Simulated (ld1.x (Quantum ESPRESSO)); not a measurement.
Building the ultrasoft potential for osmium (Os) (LDA (PZ), scalar-relativistic).

| Property | Result |
| --- | --- |
| Element | Os |
| Generator | ld1.x (Quantum ESPRESSO) 7.5 |
| Type | ultrasoft |
| Functional | LDA (PZ) |
| Relativity | scalar-relativistic |
| Frozen core | [Xe] 4f14 |
| Valence charge | 8 |
| Reference configuration | 5d6 6s1 6p0 (charge +1) |
| Partial waves | 6s (bound): rcut 2.20, rcutus 2.70 bohr; 6s channel at -0.55 Ry: rcut 2.20, rcutus 2.70 bohr; 6p (bound, empty): rcut 2.80, rcutus 3.05 bohr; 6p channel at 0.25 Ry: rcut 2.80, rcutus 3.05 bohr; 5d (bound): rcut 2.10, rcutus 2.30 bohr; 5d channel at 3.5 Ry: rcut 2.10, rcutus 2.30 bohr |
| Local potential | all-electron potential smoothed inside 2.65 bohr (lloc = -1) |
| Core correction | none |
| Augmentation charge | built from norm-conserving waves at rcut, not smoothed further |

All-electron outer shells of the reference configuration (LDA (PZ), scalar-relativistic, ld1.x):

```csv
shell,level (eV),outermost node (bohr),outermost maximum (bohr)
5p,-59.19,0.55,1.03
5d,-14.40,0.60,1.36
6s,-13.48,1.20,2.39
6p,-7.31,1.42,3.10
```

Does this generation succeed?

No. ld1.x (Quantum ESPRESSO) 7.5 stopped with "run_pseudo: Errors in PS-KS equation": the pseudo-atom solver did not find the valence states with the expected number of nodes, which is the usual sign of a ghost state. Before that it printed "Warning: n=3, l=2 expected 0 nodes, found 1".

The calculation behind this lasted 1.1 s of wall time on one thread (processor not recorded).
